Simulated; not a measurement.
Gas-phase electronic energies from the program, PBE0-D4/def2-TZVP geometries. CCSD(T)/CBS is the MP2 limit (def2-TZVPP, def2-QZVPP) plus CCSD(T) − MP2 in def2-TZVPP, frozen cores. DFT in def2-TZVPP. B3LYP here is the variant with VWN-RPA as its local correlation; programs differ in this. One conformer a species, not always the lowest.

Reaction (formal exchange of groups at a B–O bond): `NBO[SiH2]F` + `C#COC=N` → `N=COBN` + `C#CO[SiH2]F`

Is it downhill or uphill in electronic energy at CCSD(T)/CBS, and by how much? (An estimate is asked.)

The program gave: Uphill: ΔE = +1.7 kcal/mol.

What do these levels give: PBE-D4, B3LYP-D4, ωB97M-V, PBE, r2SCAN, PBE0, HF/def2-TZVPP, MP2/def2-TZVPP, SCS-MP2/def2-TZVPP, HF/def2-QZVPP, SCS-MP2/def2-QZVPP, HF/CBS(def2)? (Estimate.)

The calculation gave: PBE-D4 1.6, B3LYP-D4 1.3, ωB97M-V 1.4, PBE 1.8, r2SCAN 1.9, PBE0 1.2, HF/def2-TZVPP 1.0, MP2/def2-TZVPP 2.0, SCS-MP2/def2-TZVPP 2.1, HF/def2-QZVPP 1.0, SCS-MP2/def2-QZVPP 2.0, HF/CBS(def2) 1.0 kcal/mol.

Largest T1 diagnostic among the species: 0.015.

In def2-TZVPP, CCSD(T) changes the Hartree–Fock value by +0.9 kcal/mol (the triples alone add +0.2 kcal/mol) and MP2 changes it by +1.0 kcal/mol.

Wall times of runs on species here (8 to 10 atoms): PBE-D4/def2-TZVPP single point (4 runs), 2 to 14 s each on 2 to 4 threads; PBE0-D4/def2-TZVP vibrational analysis (3 runs), 1.8 to 4.3 min each on 2 threads. They ran on Arm Neoverse V1 or Intel Xeon at 2.5 GHz. The hosts were shared, so the times are rough. The program was a development build.
